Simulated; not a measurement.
Values are calculated unless marked as measured or tabulated.
All-electron atom: Cd4+ in [Kr] 4d8 (the NIST ground configuration).

Code: a radial shooting solver on a logarithmic mesh with Libxc functionals. Model: scalar-relativistic Kohn-Sham, LDA (Slater exchange, Perdew-Wang correlation), spin-polarised, spherical densities, finite nucleus; open shells are filled with parallel spins first (spin-orbit coupling, left out, can overturn this in heavy ions); Fermi nuclear charge, rms radius 4.6087 fm.

Energy parts (eV):
total: -151978.757
kinetic: 158102.950
electron-nucleus: -365210.537
Hartree: 59141.181
exchange-correlation: -4012.352

Orbitals (lengths in bohr, moments of r in powers of bohr; r(max) is where P^2 peaks):
orbital  occ.  eigenvalue (eV)   r(max)
1s up       1        -26547.39  0.01970
1s down     1        -26547.37  0.01970
2s up       1        -3989.752   0.1114
2s down     1        -3989.288   0.1114
2p up       3        -3588.069  0.08900
2p down     3        -3587.700  0.08900
3s up       1        -787.9826   0.3242
3s down     1        -787.6605   0.3243
3p up       3        -656.2166   0.3173
3p down     3        -655.8681   0.3173
3d up       5        -449.3929   0.2654
3d down     5        -448.9334   0.2654
4s up       1        -160.1850   0.7925
4s down     1        -158.5418   0.7917
4p up       3        -120.8304   0.8401
4p down     3        -119.1730   0.8394
4d up       5         -63.4619   0.9550
4d down     3         -61.8870   0.9552
4f up       0         -18.2412    2.313
4f down     0         -17.7189    2.451
5s up       0         -44.7959    1.929
5s down     0         -44.0609    1.942
5p up       0         -35.2452    2.184
5p down     0         -34.6917    2.204
5d up       0         -22.3080    2.897
5d down     0         -22.0295    2.934

The highest occupied level is 4d down at -61.887 eV. The density falls to 0.001 e/bohr^3 at r = 2.85 bohr. Summed over all electrons, <r^2> = 22.92 bohr^2, which gives a Langevin (diamagnetic) susceptibility term of -18.2 x 10^-6 cm^3/mol. The spin density at the nucleus is -1.6588 e/bohr^3 (1s -0.1142, 2s -0.7879, 3s -0.0641, 4s -0.6926). For comparison, the ionisation energy in NIST's Atomic Spectra Database is 68 eV (theoretical). In exact Kohn-Sham theory the highest level is minus the ionisation energy, but local and semilocal functionals leave it too shallow, through self-interaction and a potential that decays too fast; potentials with the right tail come closer. The electron density at the nucleus is 1.63e+05 e/bohr^3 (large components only). Spin moment in Bohr magnetons: 2.

The run behind this took 0.27 s on one thread (processor not recorded).
